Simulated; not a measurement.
These are r2SCAN/aug-cc-pVTZ // B3LYP-D3(BJ)/def2-TZVPD values and carry that method's errors.

Input:
```yaml
crystal:
  periodic: [false, false, false]
  atoms:
    - { symbol: C, position_ang: [2.011715, -0.201196, 0.468612] }
    - { symbol: N, position_ang: [0.877487, 0.076627, 0.36614] }
    - { symbol: Al, position_ang: [-0.913946, 0.622949, 0.16151] }
    - { symbol: H, position_ang: [-1.97525, -0.498378, 0.616914] }
basis:
  gaussian: { orbitals: aug-cc-pVTZ }
hamiltonian:
  xc: r2scan
total_charge: -1
magnetization:
  spin_polarized: true
  initial_magnetization: 2
```

Output:

```
WARN dft: RAYON_NUM_THREADS=2 ignored (pool sized by the plan → 2); use --threads N
Functional definition: r2SCAN
818 factors; their error is unknown
mean field evaluation 1: about -9137.1232 eV, gradient 1.5e1 eV
mean field evaluation 2: about -9137.0375 eV, gradient 1.5e1 eV
mean field evaluation 4: about -9138.3844 eV, gradient 1.7e0 eV
mean field evaluation 8: about -9138.4046 eV, gradient 6.0e-2 eV
mean field evaluation 16: about -9138.3819 eV, gradient 9.9e-5 eV
mean field -9138.38194083 eV, -335.8293421077 hartree, gradient 3.7e-5 eV, S^2 2.004761; 0 other end points of the search recorded, 0 dependent functions left out
reference -9138.38202833 eV, -335.8293453232 hartree; 15, 13 occupied and 150, 152 virtual orbitals, 818 factors
Total energy: -9138.38202833 eV, -335.8293453232 hartree
```
